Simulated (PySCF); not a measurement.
Predicted microwave data (PBE0-D3(BJ)/def2-SVP geometry optimisation, gas phase in PySCF 2.14.0) for one isomer of C4H9NSi:

- Rotational constants: A = 6894, B = 1565, C = 1411 MHz
- Dipole components: |μa| = 0.34 D, |μb| = 0.77 D, |μc| = 0.85 D
- Inertial defect: -37.92 u·Å²
- κ: -0.94

Question: Which structure is it? (One computed conformer of each.)
A. `C[Si](C)(C)C#N` (Si(CN)Me3)
B. `[CH2:1]=[N:2][SiH2:3][CH:4]1[CH2:5][CH2:6]1` with C1–N2–Si3–C4 -119°, N2–Si3–C4–C5 85°
C. `[CH2:1]=[C:2]([SiH3:3])/[CH:4]=[N:5]\[CH3:6]` with C1–C2–C4–N5 -60°

Answer: B. It is C=N[SiH2]C1CC1, a near-prolate asymmetric top, point group C1. The candidates at the same level (rigid rotor, commonest isotopes):

```json
{"SMILES": "C=N[SiH2]C1CC1", "A (MHz)": "6894", "B (MHz)": "1565", "C (MHz)": "1411", "μa (D)": "0.34", "μb (D)": "0.77", "μc (D)": "0.85", "Δ (u·Å²)": "-37.92", "point group": "C1", "rotor": "near-prolate asymmetric top"}
{"SMILES": "C[Si](C)(C)C#N", "A (MHz)": "3091", "B (MHz)": "1976", "C (MHz)": "1975", "μa (D)": "4.21", "μb (D)": "0.00", "μc (D)": "0.00", "Δ (u·Å²)": "-163.33", "point group": "–", "rotor": "–"}
{"SMILES": "C=C([SiH3])/C=N\\C", "A (MHz)": "5093", "B (MHz)": "1636", "C (MHz)": "1456", "μa (D)": "0.74", "μb (D)": "1.52", "μc (D)": "0.60", "Δ (u·Å²)": "-61.19", "point group": "C1", "rotor": "near-prolate asymmetric top"}
```

`C[Si](C)(C)C#N` has A 55 % too low; `C=C([SiH3])/C=N\C` has A 26 % too low. No structure here is proved a minimum.

Run times: 3 timed runs behind this (PBE0-D3(BJ)/def2-SVP geometry optimisation; inputs of 15 atoms) needed 28 s to 2.5 min of wall time each, on one thread of Arm Neoverse V2 or Intel Xeon 6975P-C (where recorded). Some hosts were shared with other jobs.
